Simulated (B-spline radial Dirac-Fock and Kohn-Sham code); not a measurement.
Method: multi-electron Dirac-Fock with separately optimised hole states, Breit and Lamb-shift corrections added in first order. Computed with a radial finite-basis atomic code. Free atoms and ions in their tabulated ground configurations, energies from the vacuum level.

Question: Order these levels by binding energy, lowest first.
A. Cd 5s
B. Np⁺ 5f
C. Gd⁺ 5d
D. W 5d
E. Sg⁺ 6d
F. No 5f7/2

Answer: A (7.34 eV), D (7.55 eV), F (7.95 eV), C (11.63 eV), B (13.55 eV), E (15.36 eV).
